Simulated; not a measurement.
A set of 12 reactions (ligand exchange), with CCSD(T)/CBS values in kJ/mol:

```
                                                                                reaction      ΔE
                       `NBO[SiH3]` + `C[SiH](N)[AlH2]` → `C[SiH]([AlH2])N[SiH3]` + `NBO`    14.0
`[BH2][AlH][BH]O` + `[SiH3][SiH2]N[SiH2]Cl` → `BN([SiH2][SiH3])[SiH2]Cl` + `O[BH][AlH2]`  -149.8
                           `N#CN[SiH2]O` + `O[SiH]1C=C1` → `O[SiH2]O[SiH]1C=C1` + `N#CN`   -51.4
                           `BC[SiH3]` + `[SiH3]N[SiH3]` → `BN([SiH3])[SiH3]` + `C[SiH3]`  -107.8
                          `[NH2][GaH][O][SiH2]O` + `BN` → `BN[SiH2]O` + `[NH2][GaH][OH]`    76.5
                                             `NBC1N[SiH2]1` + H–F → `NBF` + `C1N[SiH2]1`  -112.8
                  `[CH3][AlH][CH2]CCl` + `[SiH3][TeH]` → `[CH3][AlH][Te][SiH3]` + `CCCl`  -144.2
                              `F[C@H](Cl)[Si@@H]1CO1` + H₂Te → `[TeH][SiH]1CO1` + `FCCl`   -95.0
                           `B[SiH2]F` + `O=[C](O)[GeH3]` → `BO[C](=O)[GeH3]` + `F[SiH3]`  -133.6
                              `CO[SiH](Cl)Cl` + `O[SiH3]` → `[SiH3]O[SiH](Cl)Cl` + CH₃OH   -13.5
                      `FCC[SiH2]Cl` + `[SH][GeH2][Cl]` → `Cl[SiH2][S][GeH2][Cl]` + `CCF`   -72.0
                                           `CO[SiH](Cl)Cl` + HI → `Cl[SiH](Cl)I` + CH₃OH    34.4
```

Isolated molecules relaxed with PBE0-D4/def2-TZVP; ΔE leaves out vibrations. CBS: MP2 limit from def2 TZ/QZ plus the TZ coupled-cluster correction, frozen cores. This one scheme is used for every species. DFT in def2-TZVPP. B3LYP here is the variant with VWN-RPA as its local correlation; programs differ in this. Elements past krypton have def2 core potentials. For Ga, Ge, I, Te outer-core shells are correlated without core-valence functions, which leaves a few kJ/mol of doubt a bond. Scalar relativity is left out up to krypton. Each species was taken in one conformer, which may not be the lowest. Close contacts that the SMILES don't draw, and that count in the energies: H···Al 2.00 Å in `C[SiH]([AlH2])N[SiH3]`.

(1) Give the mean, mean absolute and largest difference (level minus CCSD(T)/CBS, kJ/mol) for: PBE0-D4, B3LYP-D4, ωB97X-V, ωB97M-V, B2PLYP, PBE, B3LYP, HF/def2-TZVPP, SCS-MP2/def2-TZVPP, HF/def2-QZVPP, MP2/def2-QZVPP, SCS-MP2/def2-QZVPP, MP2/CBS(def2), CCSD/CBS(def2). (Estimate.)

The largest T1 diagnostic in the set is 0.015, for `BO[C](=O)[GeH3]` (customary mark 0.02).

CCSD(T)/CBS is a level of theory with its own doubt, and the functionals carry their triple-zeta basis error, so these figures describe this set and don't rank the functionals.

## Answers

(1) Computed: 
| level | mean | mean absolute | largest |
| --- | --- | --- | --- |
| PBE0-D4 | 0.6 | 3.7 | 12.6 |
| B3LYP-D4 | 1.0 | 3.9 | -10.4 |
| ωB97X-V | 2.3 | 4.2 | -11.2 |
| ωB97M-V | 1.4 | 4.0 | 9.9 |
| B2PLYP | 0.9 | 4.3 | -14.1 |
| PBE | 3.0 | 7.0 | 16.7 |
| B3LYP | 2.8 | 6.3 | -19.7 |
| HF/def2-TZVPP | 0.4 | 10.9 | -35.1 |
| SCS-MP2/def2-TZVPP | -0.8 | 3.9 | -8.7 |
| HF/def2-QZVPP | 0.3 | 11.2 | -35.1 |
| MP2/def2-QZVPP | -3.0 | 3.9 | -10.6 |
| SCS-MP2/def2-QZVPP | -1.6 | 3.2 | -7.9 |
| MP2/CBS(def2) | -3.6 | 4.8 | -9.7 |
| CCSD/CBS(def2) | 0.6 | 1.9 | 4.6 |

Wall-clock times of runs on species here (2 to 15 atoms): PBE0-D4/def2-TZVPP single point (46 runs), 0.15 to 15 s each on 2 to 4 threads, plus one NVIDIA H100 GPU for 3 of the runs; B97M-V/def2-TZVPP single point (35 runs), 0.45 to 16 s each on 2 to 4 threads; wB97M-V/def2-TZVPP single point (46 runs), 0.55 to 21 s each on 2 to 4 threads, plus one NVIDIA H100 GPU for 3 of the runs; CCSD(T)/def2-QZVPP single point (11 runs), 0.75 s to 2.8 min each on 2 to 4 threads, plus one NVIDIA H100 GPU for 2 of the runs; PBE0-D4/def2-TZVP relaxation (45 runs), 0.76 s to 2.2 min each on 2 to 4 threads, plus one NVIDIA H100 GPU for 3 of the runs; PBE0-D4/def2-TZVP vibrational analysis (35 runs), 1.2 s to 6.3 min each on 2 to 4 threads. They ran on various AMD EPYC, Arm Neoverse and Intel Xeon processors (where recorded). Some hosts and some GPUs were shared, so the times are rough. The program was a development build.
